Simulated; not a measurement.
All-electron atom: Cr+ in [Ne] 3s1 3p6 3d5 4p1 (not the ground configuration).

All-electron calculation, Dirac Kohn-Sham, PBE, spin-unpolarised, spherical densities, finite nucleus; open shells fill j = l - 1/2 first; Fermi nuclear charge, rms radius 3.6452 fm. Program: a radial shooting solver on a logarithmic mesh with Libxc functionals.

Energy parts (eV):
| part | energy |
|---|---|
| total | -28502.146 |
| kinetic | 28835.672 |
| electron-nucleus | -67758.416 |
| Hartree | 11728.075 |
| exchange-correlation | -1307.477 |

Orbitals (lengths in bohr, moments of r in powers of bohr; r(max) is where P^2 peaks):
orbital	occ.	eigenvalue (eV)	<1/r>	r(max)
1s1/2	2	-5898.321	23.88	0.04160
2s1/2	2	-683.1966	5.070	0.2434
2p1/2	2	-582.7390	5.011	0.1960
2p3/2	4	-574.0737	4.935	0.1983
3s1/2	1	-88.6516	1.581	0.7745
3p1/2	2	-60.6110	1.456	0.7895
3p3/2	4	-59.5652	1.439	0.7962
3d3/2	4	-16.1909	1.094	0.8106
3d5/2	1	-16.0937	1.091	0.8129
4s1/2	0	-12.3016	0.4569	2.435
4p1/2	1	-7.7942	0.3633	2.987
4p3/2	0	-7.7263	0.3603	3.011
4d3/2	0	-2.9926	0.2115	5.258
4d5/2	0	-2.9884	0.2113	5.267

The highest occupied level is 4p1/2 at -7.794 eV. The configuration is held as typed, so some empty levels lie below it. The density falls to 0.001 e/bohr^3 at r = 4.28 bohr.

The run behind this took 0.16 s of wall time on one thread (processor not recorded).
